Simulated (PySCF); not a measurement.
**Steps of a relaxation of [AcH2]+**

[AcH2]+ (singlet). PySCF 2.14.0, RKS PBE0, Ac Stuttgart RSC 1997 with ECP60, H def2-SVP; non-relativistic Hamiltonian with scalar-relativistic core potentials where named; density fitting; no spin-orbit coupling. Origin of the start: template. Columns: position (Å) and force (eV/Å). Energies are counted from the last step; some of the 6 steps are shown. Forces carry noise of the integration grid, about 0.01 to 0.03 eV/Å.

Run from Python with OMP_NUM_THREADS=2. Where DIIS fails, smearing, a level shift and second-order steps follow.
It took 14 s on 2 threads of Intel(R) Xeon(R) 6975P-C (Granite Rapids) (shared host), from the converged density of the start.

```xyz
3
step 0  E = 0.645 eV
Ac    0.0000    0.0000   -0.0084     0.00    0.00    0.54
H     2.1450    0.0000    0.9515    -1.45    0.00   -0.27
H    -2.1450    0.0000    0.9515     1.45    0.00   -0.27
```

```xyz
3
step 2  E = 0.048 eV
Ac    0.0000    0.0000   -0.1196     0.00    0.00   -0.17
H     1.7893    0.0000    1.0070    -0.24    0.00    0.09
H    -1.7893    0.0000    1.0070     0.24    0.00    0.09
```

```xyz
3
step 3  E = 0.007 eV
Ac    0.0000    0.0000   -0.1857     0.00    0.00   -0.17
H     1.6910    0.0000    1.0401    -0.01    0.00    0.09
H    -1.6910    0.0000    1.0401     0.01    0.00    0.09
```

Task: Where does the relaxation end?

Result: It converges at step 5 in C2v:
```xyz
3
step 5  E = 0
Ac    0.0000    0.0000   -0.2354
H     1.6385    0.0000    1.0650
H    -1.6385    0.0000    1.0650
```

Task: How did the contacts change?

Result: 
```tsv
contact	start (Å)	end (Å)
Ac1–H2 (H)	2.350	2.092
Ac1–H3 (H)	2.350	2.092
```
